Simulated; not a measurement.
The numbers below are computed, except where a source is named.
All-electron atom: Es+ in [Xe] 4f14 5d10 5f13 6p6 7s1 (not the ground configuration). Code: a radial shooting solver on a logarithmic mesh with Libxc functionals. Model: Dirac Kohn-Sham, PBE, spin-unpolarised, spherical densities, finite nucleus; open shells fill j = l - 1/2 first; Fermi nuclear charge, rms radius 5.85 fm (estimated from 0.836 A^(1/3) + 0.57 fm). Some entries of the table are withheld. Estimate them.

orbital,occ.,eigenvalue (eV),<r^2> (bohr^2)
1s1/2,2,(1),0.0002116
2s1/2,2,-26637.99,0.003075
2p1/2,2,-25791.38,0.002077
2p3/2,4,-20242.09,0.003233
3s1/2,2,-6880.401,0.01996
3p1/2,2,-6484.612,0.01776
3p3/2,4,-5181.571,0.02379
3d3/2,4,-4556.339,0.01768
3d5/2,6,-4303.977,0.01926
4s1/2,2,-1827.739,(2)
4p1/2,2,-1643.442,0.08997
4p3/2,4,-1291.406,0.1158
4d3/2,4,-999.5278,0.1130
4d5/2,6,-936.6638,0.1209
4f5/2,6,-551.9944,0.1101
4f7/2,8,-534.6526,0.1137
5s1/2,2,(3),0.3752
5p1/2,2,-345.0896,0.4006
5p3/2,4,-255.0750,0.5171
5d3/2,4,-144.1725,(4)
5d5/2,6,-130.8859,(5)
6p1/2,2,(6),2.323
6p3/2,4,(7),3.320
5f5/2,6,-11.6387,1.668
5f7/2,7,-9.9194,1.837
7s1/2,1,-9.5801,13.93

Answer. 
(1) 1s1/2 eigenvalue (eV): -138594.1
(2) 4s1/2 <r^2> (bohr^2): 0.09117
(3) 5s1/2 eigenvalue (eV): -420.8093
(4) 5d3/2 <r^2> (bohr^2): 0.6306
(5) 5d5/2 <r^2> (bohr^2): 0.6794
(6) 6p1/2 eigenvalue (eV): -42.1722
(7) 6p3/2 eigenvalue (eV): -28.5655

Timing: the calculation behind this took 0.26 s (wall time) on one thread of Arm Neoverse N1. The host was shared, so the time is rough.
